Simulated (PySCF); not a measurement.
## Finite-field polarisability of Te⁺ (tellurium, charge +1)

[Kr] 4d10 5s2 5p3, high-spin 4S determinant. Computed with PySCF 2.14 in aug-cc-pwCVDZ-PP with ECP28MDF (6s5p4d1f, 48 functions), with a scalar-relativistic core potential. Frozen: 4s2 4p6 4d10. Energy changes in a uniform field (μhartree):

| axis | F (au) | HF | MP2 | CCSD | CCSD(T) |
| --- | --- | --- | --- | --- | --- |
| x | 0.003 | -102.240 | -99.591 | -99.172 | -99.294 |
| x | 0.006 | -409.026 | -398.435 | -396.761 | -397.251 |

**Question.** Derive α along x at CCSD(T) from the two fields.

**Answer.** With ΔE = −αF²/2 − γF⁴/24, α = −(16 ΔE(F) − ΔE(2F))/(6F²) = 22.06 bohr³.

**Question.** And the mean polarisability at each level?

**Answer.** HF 22.72, MP2 22.13, CCSD 22.04, CCSD(T) 22.06 bohr³.

A double-zeta set is small for polarisabilities.

The PySCF run behind this needed 3.6 s of wall time on one thread of Arm Neoverse V1. The host was shared with other jobs. Work shared with other runs, such as the integrals, isn't counted.
